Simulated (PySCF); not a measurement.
Level of theory: structure optimised with GFN2-xTB, GIAO PBE0/pcSseg-1 shieldings, in PySCF (one conformer, relativity neglected, fast rotation and ring inversion assumed for equivalent nuclei, gas phase).

Referencing at the same level of theory: TMS for ¹H and ¹³C. Shifts are as computed. Against solution values, carbons near 30 ppm lie about +3 ppm off and those near 130 ppm about +5 ppm. Of 1211 compounds with measured shifts, 218 miss one by over three times the rms of a fit or turn the order of signals round; such compounds aren't used in these exercises. OH and NH positions are gas-phase values without hydrogen bonding to other molecules.

Question: Order these molecules by the shift of their most deshielded carbon-bound hydrogen, lowest δ first.
A. c1c[nH]nn1
B. C=CCC1=CC(=O)[SiH2][SiH2]C1
C. O=[N+]([O-])C1CCCCC1

Answer: C (4.16 ppm, hydrogen on an sp3 CH bonded to N), B (6.08 ppm, hydrogen on an α carbon of a C=C–C=O unit), A (7.89 ppm, hydrogen on an aromatic CH next to a ring nitrogen).

Question: Order these molecules by the shift of their most shielded carbon, lowest δ first.
A. Cc1cpcn1C1CCC1
B. O=[N+]([O-])C1CCCCC1
C. c1c[nH]nn1

Answer: A (15.1 ppm, sp3 CH2 in a ring), B (28.1 ppm, sp3 CH2 in a ring), C (126.9 ppm, aromatic CH next to a ring nitrogen).

Question: How many ¹³C and ¹H signals does each give (equivalence by symmetry and fast rotation, but not about amide C–N or C=N bonds)? `Cc1cpcn1C1CCC1`, `O=[N+]([O-])C1CCCCC1`, `c1c[nH]nn1`, `C=CCC1=CC(=O)[SiH2][SiH2]C1`

Answer: Cc1cpcn1C1CCC1: 7 C, 8 H; O=[N+]([O-])C1CCCCC1: 4 C, 7 H; c1c[nH]nn1: 2 C, 3 H; C=CCC1=CC(=O)[SiH2][SiH2]C1: 7 C, 8 H.

Timing: 4 timed runs behind this (PBE0/pcSseg-1 NMR shielding; inputs of 8 to 22 atoms) took 16 to 73 s of wall time each, on one thread of Intel Xeon 6975P-C or Intel Xeon Platinum 8259CL (where recorded). Some hosts were shared with other jobs, which can slow a run.
